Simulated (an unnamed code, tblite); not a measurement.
Complexes of Ti with 0 d electrons: gap (eV) at several levels, gas phase, relaxed structures; the unnamed code, xTB through tblite. Names give formal oxidation states. A dash marks a value that wasn't run or was left out as unsound. The structures are stationary points that may keep the symmetry of their start.

| species | state | geometry | GFN1-xTB | GFN2-xTB | PBE-D4/def2-TZVP | B3LYP-D4/6-31G | PBE0-D4/def2-TZVP |
| --- | --- | --- | --- | --- | --- | --- | --- |
| Ti(C5H4CF3)Cl3 (C6H4Cl3F3Ti) | singlet | PBE-D4/def2-SVP | 1.93 | 2.17 | 2.94 | – | 4.93 |
| Ti(OiPr)Cl3 (C3H7Cl3OTi) | singlet | r2SCAN-D4/def2-SVP | 2.89 | 3.01 | 3.78 | 5.39 | 6.00 |
| TiHMe3 (C3H10Ti) | singlet | PBE0-D4/def2-SVP | 1.74 | 2.00 | 3.49 | 5.76 | 6.20 |
| TiCl4 | singlet | PBE-D4/def2-SVP | 2.73 | 2.74 | 3.65 | 5.18 | 5.81 |
| TiF4(dme) (C4H10F4O2Ti) | singlet | PBE0-D4/def2-SVP | 3.59 | 4.46 | 4.04 | 5.92 | 6.58 |
| Ti(OiPr)2Cl2 (C6H14Cl2O2Ti) | singlet | PBE-D4/def2-SVP | 3.10 | 3.37 | 3.92 | – | 6.21 |
| TiH2Cl2 | singlet | r2SCAN-D4/def2-TZVP | 1.83 | 2.14 | 3.15 | – | 5.90 |
| TiBrF3 | singlet | PBE0-D4/def2-SVP | 3.16 | 3.22 | 3.94 | 5.43 | 6.13 |
| cis-Ti(OMe)2(fmdMe)2 (C8H20N4O2Ti) | singlet | PBE-D4/def2-SVP | 1.54 | 2.50 | 2.52 | 4.14 | 4.61 |
| TiCp2(CN)2 (C12H10N2Ti) | singlet | PBE-D4/def2-SVP | 1.39 | 1.38 | 2.29 | 3.98 | 4.29 |

Task: Estimate the column for PBE-D4/def2-SVP.

Result: Ti(C5H4CF3)Cl3 (C6H4Cl3F3Ti) 2.92; Ti(OiPr)Cl3 (C3H7Cl3OTi) 3.74; TiHMe3 (C3H10Ti) 3.53; TiCl4 3.57; TiF4(dme) (C4H10F4O2Ti) 4.08; Ti(OiPr)2Cl2 (C6H14Cl2O2Ti) 3.89; TiH2Cl2 3.16; TiBrF3 3.88; cis-Ti(OMe)2(fmdMe)2 (C8H20N4O2Ti) 2.50; TiCp2(CN)2 (C12H10N2Ti) 2.32.

Over the 7 species that have every level, the mean is 2.43 at GFN1-xTB, 2.76 at GFN2-xTB, 3.38 at PBE-D4/def2-SVP, 3.39 at PBE-D4/def2-TZVP, 5.11 at B3LYP-D4/6-31G, 5.66 at PBE0-D4/def2-TZVP. Orbital gaps grow with the share of exact exchange and aren't one observable across functionals.

Timing: r2SCAN-D4/def2-SVP relaxation in the unnamed code (15 atoms), 54 s on 4 threads. The hosts were shared, and the unnamed code was a development build.
